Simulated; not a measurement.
Species: Sm II. Configuration: [Kr] 4d10 4f6 5s1 5p6 6s1 5d1 (not the ground configuration). All-electron calculation, Dirac Kohn-Sham, BP86, spin-unpolarised, spherical densities, finite nucleus; open shells fill j = l - 1/2 first; Fermi nuclear charge, rms radius 5.0819 fm. Program: a radial shooting solver on a logarithmic mesh with Libxc functionals.

X-ray form factor f0, the Fourier transform of the density (f0(0) = 61):

sin(theta)/lambda (1/angstrom),f0 (electrons)
0.05,59.930
0.1,57.264
0.15,53.941
0.2,50.507
0.25,47.171
0.3,44.037
0.4,38.558
0.5,34.056
0.6,30.272
0.8,24.307
1,20.212
1.25,16.996
1.5,14.785
2,11.061

Cost: the calculation behind this took 0.24 s on one thread (processor not recorded).
